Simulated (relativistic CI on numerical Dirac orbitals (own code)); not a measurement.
Energy levels of Rf CI

Computed by Dirac-Coulomb-Breit CI, KLI orbitals optimised for each configuration, model QED (radiative potential, 1s self-energy scaled to tabulated hydrogen-like ionisation energies), unscaled Slater integrals (own radial code, finite nucleus).

Configuration list (outside the closed core 1s2): 2s2, 2s 2p, 2p2, 2p 3s, 2p 3p, 2s 3s, 2s 3p, 2s 3d, 2s 4s, 2s 4p, 2s 4d, 2s 4f, 2s 5s, 2s 5p, 3s2, 2s 5d, 2s 5f, 2s 5g, 3s 3p, 3p2. Levels of other configurations are missing.

| No. | Configuration | Term | J | E (Ry) | % | Next component (%) |
| --- | --- | --- | --- | --- | --- | --- |
| 1 | 2s2 | 1S | 0 | 0.00 | 99 | 1 2p2 3P |
| 2 | 2s 2p | 3P° | 0 | 23.16 | 100 |  |
| 3 | 2s 2p | 3P° | 1 | 26.17 | 68 | 32 1P° |
| 4 | 2p2 | 3P | 0 | 63.62 | 66 | 32 1S |
| 5 | 2s 2p | 3P° | 2 | 588.58 | 100 |  |
| 6 | 2s 2p | 1P° | 1 | 599.54 | 68 | 32 3P° |
| 7 | 2p2 | 3P | 1 | 622.89 | 100 |  |
| 8 | 2p2 | 1D | 2 | 623.80 | 66 | 34 3P |
| 9 | 2p2 | 3P | 2 | 1191.22 | 66 | 34 1D |
| 10 | 2p2 | 1S | 0 | 1199.39 | 67 | 33 3P |
| 11 | 2s 3s | 3S | 1 | 1883.13 | 100 |  |
| 12 | 2s 3s | 1S | 0 | 1888.16 | 99 | 1 2p 3p 3P |
| 13 | 2s 3p | 3P° | 1 | 1892.98 | 66 | 33 1P° |
| 14 | 2s 3p | 3P° | 0 | 1893.48 | 100 |  |
| 15 | 2p 3s | 3P° | 0 | 1910.66 | 100 |  |
| 16 | 2p 3s | 3P° | 1 | 1910.89 | 66 | 33 1P° |
| 17 | 2p 3p | 3D | 1 | 1915.77 | 74 | 22 1P |
| 18 | 2p 3p | 3P | 0 | 1924.04 | 66 | 33 1S |
| 19 | 2s 3p | 3P° | 2 | 2061.37 | 100 |  |
| 20 | 2s 3p | 1P° | 1 | 2062.28 | 67 | 33 3P° |
| 21 | 2s 3d | 3D | 1 | 2064.75 | 100 |  |
| 22 | 2s 3d | 3D | 2 | 2064.95 | 63 | 37 1D |
| 23 | 2p 3p | 3D | 2 | 2087.14 | 50 | 33 1D |
| 24 | 2p 3p | 3P | 1 | 2087.36 | 50 | 30 3S |
| 25 | 2s 3d | 3D | 3 | 2102.40 | 100 |  |
| 26 | 2s 3d | 1D | 2 | 2104.23 | 62 | 37 3D |
| 27 | 2p 3s | 3P° | 2 | 2481.82 | 100 |  |
| 28 | 2p 3s | 1P° | 1 | 2482.96 | 67 | 33 3P° |
| 29 | 2p 3p | 3D | 2 | 2490.09 | 49 | 33 1D |
| 30 | 2p 3p | 3P | 1 | 2490.18 | 50 | 29 3S |
| 31 | 2s 4s | 3S | 1 | 2513.19 | 100 |  |
| 32 | 2s 4s | 1S | 0 | 2514.90 | 100 |  |
| 33 | 2s 4p | 3P° | 1 | 2516.94 | 67 | 33 1P° |
| 34 | 2s 4p | 3P° | 0 | 2517.07 | 100 |  |
| 35 | 2s 4p | 3P° | 2 | 2586.60 | 100 |  |
| 36 | 2s 4p | 1P° | 1 | 2586.92 | 67 | 33 3P° |
| 37 | 2s 4d | 3D | 1 | 2587.91 | 100 |  |
| 38 | 2s 4d | 3D | 2 | 2588.00 | 62 | 38 1D |
| 39 | 2s 4d | 3D | 3 | 2604.02 | 100 |  |
| 40 | 2s 4d | 1D | 2 | 2604.68 | 62 | 38 3D |
| 41 | 2s 4f | 3F° | 3 | 2604.77 | 58 | 42 1F° |
| 42 | 2s 4f | 3F° | 2 | 2604.89 | 100 |  |
| 43 | 2s 4f | 3F° | 4 | 2612.30 | 100 |  |
| 44 | 2s 4f | 1F° | 3 | 2612.48 | 58 | 42 3F° |
| 45 | 2p 3p | 3D | 3 | 2656.77 | 100 |  |

Energies count from the lowest computed level; ° marks odd parity.

The mean weight of the leading LS term, summed over parents, in these 45 levels is 80 %, and that of the leading jj configuration (from the same eigenvectors) 100 %, so jj coupling describes them better and the LS labels are nominal.

At this charge energies of transitions that change n are usually good to better than 1 %, and those within a shell (Δn = 0) to a few per cent.

LS names give the leading component of a level, which can be under half, so a name can repeat, a term be missing and a line seem to break the LS rules.

Timing: the calculation behind this took 1.2 s of wall time on one thread (processor not recorded).
